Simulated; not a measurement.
Results of a calculation; reference values are marked as such.
All-electron atom: the curium ion Cm12+ in [Hg] 5f2 6p2. Level of theory: scalar-relativistic Kohn-Sham, r2SCAN, spin-polarised, spherical densities, finite nucleus; open shells are filled with parallel spins first (spin-orbit coupling, left out, can overturn this in heavy ions); meta-GGA in the generalised Kohn-Sham scheme; Fermi nuclear charge, rms radius 5.8153 fm (a radial shooting solver on a logarithmic mesh with Libxc functionals).

Radial electron density D(r) = 4 pi r^2 rho(r):

r (bohr)  D(r) (e/bohr)  spin D(r)
0.002501          76.64  -0.000381
0.003336          98.17  0.0000536
0.004413          118.6    0.00130
0.005886          134.7    0.00443
0.007851          140.8     0.0112
0.01039           135.5     0.0240
0.01385           125.2     0.0460
0.01848           125.3     0.0753
0.02445           147.6     0.0980
0.03261           181.3     0.0883
0.04349           189.2     0.0323
0.05755           163.1   -0.00211
0.07676           154.1      0.110
0.1024            182.3      0.320
0.1355            167.8      0.435
0.1807            118.5      0.727
0.239             129.0       1.06
0.3188            123.7      0.346
0.4252            66.27      0.223
0.5626            45.27       1.76
0.7504            36.24       2.43
1.001             18.46       3.28
1.324             7.832       3.44
1.766             2.026       1.33
2.356            0.1762      0.140
3.117          0.003795    0.00335

D(r) has 4 maxima, at r = 0.00785, 0.0398, 0.112, 0.274 bohr, and minima at 0.0161, 0.0703, 0.196 bohr, inside which lie 1.83, 10.80, 30.14 electrons.

Time and hardware: the run behind this took 0.3 s of wall time on one thread (processor not recorded).
